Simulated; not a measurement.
Input:

Input:
```yaml
crystal:
  periodic: [false, false, false]
  atoms:
    - {symbol: K, position_ang: [-0.00000000, -0.00000000, -1.34814124]}
    - {symbol: Cl, position_ang: [0.00000000, 0.00000000, 1.50674609]}
basis:
  gaussian:
    orbitals: def2-TZVPD
hamiltonian:
  xc: {name: B97M-V}
total_charge: -1
magnetization: {spin_polarized: true, initial_magnetization: 1}
output: {forces: true}
```

Which total energy does the run end on?

-1059.96349 Eh (B97M-V/def2-TZVPD). The basis has 82 functions.
